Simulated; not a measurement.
System: CF2, net charge 0, singlet state. SMILES: F[C]F
Geometry: optimised at B3LYP-D3(BJ)/def2-TZVP.

Wanted: vertical triplet-singlet gap (E(triplet) - E(singlet); each state is the SCF solution reached for its spin; for the singlet the Hartree-Fock reference is unstable and T1 is 0.017), in eV. Frozen core in correlated methods unless marked; unrestricted references for open shells; no spin-orbit coupling. Non-relativistic. CBS(X,Y): correlation extrapolated as X^-3; Hartree-Fock from the larger set. [CCSD(T)-MP2]/basis is that difference in the basis named.

```tsv
level	program	vertical triplet-singlet gap (eV)
HF/aug-cc-pVTZ	unnamed code	1.62
HF/aug-cc-pVQZ	unnamed code	1.62
PBE/def2-TZVPD	unnamed code	2.55
B3LYP/def2-TZVPD	unnamed code	2.58
B2PLYP/def2-TZVPD	unnamed code	2.63
RI-MP2/aug-cc-pVTZ	unnamed code	2.64
RI-MP2/aug-cc-pVQZ	unnamed code	2.67
SCS-MP2/aug-cc-pVDZ	unnamed code	2.68
CCSD(T)/aug-cc-pVDZ	unnamed code	2.69
RI-MP2/CBS(aug-cc-pVTZ,aug-cc-pVQZ)+[CCSD(T)-MP2]/aug-cc-pVTZ	unnamed code	2.79
```
